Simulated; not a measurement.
`[AlH2][SiH3]` + `O=CO` → `O=CO[SiH3]` + `[AlH3]`  (cleavage of the Si–Al bond)

Program: an electronic-structure code. Geometries: PBE0-D4/def2-TZVP. ΔE: electronic, gas phase. CCSD(T)/CBS is the MP2 limit (def2-TZVPP, def2-QZVPP) plus CCSD(T) − MP2 in def2-TZVPP, frozen cores. This one scheme is used for every species. Functionals use def2-TZVPP. B3LYP here is the variant with VWN-RPA as its local correlation; programs differ in this. HSE06 is defined as in plane-wave codes. One conformer a species, not always the lowest.

| level | ΔE (kJ/mol) | difference from CCSD(T)/CBS |
| --- | --- | --- |
| LDA (SPW92) | -48.9 | 24.4 |
| PBE-D4 | -46.2 | 27.1 |
| revPBE-D4 | -50.1 | 23.2 |
| BLYP-D4 | -68.7 | 4.6 |
| r2SCAN-D4 | -64.6 | 8.7 |
| B3LYP-D4 | -72.0 | 1.3 |
| r2SCANh-D4 | -65.5 | 7.8 |
| r2SCAN0-D4 | -66.7 | 6.6 |
| HSE06-D4 | -52.1 | 21.2 |
| BHLYP-D4 | -80.4 | -7.1 |
| CAM-B3LYP-D4 | -78.2 | -4.9 |
| ωB97X-V | -71.2 | 2.1 |
| ωB97M-V | -76.9 | -3.6 |
| B2PLYP | -75.5 | -2.2 |
| PBE-QIDH | -66.4 | 6.9 |
| PBE | -44.3 | 29.0 |
| revPBE | -41.8 | 31.5 |
| BLYP | -63.8 | 9.5 |
| r2SCAN | -64.2 | 9.1 |
| PBE0 | -51.1 | 22.2 |
| B3LYP | -68.9 | 4.4 |
| HSE06 | -50.8 | 22.5 |
| BHLYP | -79.4 | -6.1 |
| CAM-B3LYP | -76.9 | -3.6 |
| LC-ωPBE | -62.2 | 11.1 |
| RPA@PBE/def2-TZVPP | -74.3 | -1.0 |
| HF/def2-SVP | -79.2 | -5.9 |
| MP2/def2-SVP | -73.3 | 0.0 |
| CCSD/def2-SVP | -65.7 | 7.6 |
| CCSD(T)/def2-SVP | -65.1 | 8.2 |
| MP2/def2-TZVPP | -81.9 | -8.6 |
| SCS-MP2/def2-TZVPP | -84.9 | -11.6 |
| CCSD/def2-TZVPP | -73.5 | -0.2 |
| CCSD(T)/def2-TZVPP | -71.9 | 1.4 |
| HF/def2-QZVPP | -92.6 | -19.3 |
| MP2/def2-QZVPP | -83.4 | -10.1 |
| SCS-MP2/def2-QZVPP | -86.0 | -12.7 |
| HF/CBS(def2) | -92.9 | -19.6 |
| MP2/CBS(def2) | -83.2 | -9.9 |
| CCSD/CBS(def2) | -74.9 | -1.6 |
| CCSD(T)/CBS | -73.3 | 0 |

Largest T1 diagnostic among the species: 0.016.

Leaving LDA and LC-ωPBE aside and taking each functional with its dispersion term where it has one, the values spread over 34.1 kJ/mol, from BHLYP-D4 to PBE-D4. LDA lies −4.6 kJ/mol from PBE without D4. From BLYP to BHLYP (50 % exact exchange), in def2-TZVPP and without D4, ΔE moves by −15.6 kJ/mol. In def2-TZVPP, CCSD(T) changes the Hartree–Fock value by +18.5 kJ/mol (the triples alone add +1.6 kJ/mol) and MP2 changes it by +8.5 kJ/mol.

CCSD(T)/CBS has its own doubt, a few kJ/mol and more with outer-core shells, so smaller differences from it don't rank the levels.

Wall times of runs on species here (4 to 8 atoms): HSE06-D4/def2-TZVPP single point, 0.4 s; PBE-D4/def2-TZVPP single point (4 runs), 0.4 to 2 s each; CAM-B3LYP-D4/def2-TZVPP single point (4 runs), 0.45 to 2.6 s each; r2SCAN0-D4/def2-TZVPP single point (4 runs), 0.7 to 4.2 s each; wB97M-V/def2-TZVPP single point (4 runs), 1.4 to 8.5 s each; PBE0-D4/def2-TZVP vibrational analysis (4 runs), 6 to 78 s each. They ran on 2 threads of AMD EPYC or Arm Neoverse V2 (where recorded). Some hosts were shared with other jobs. The program was a development build.
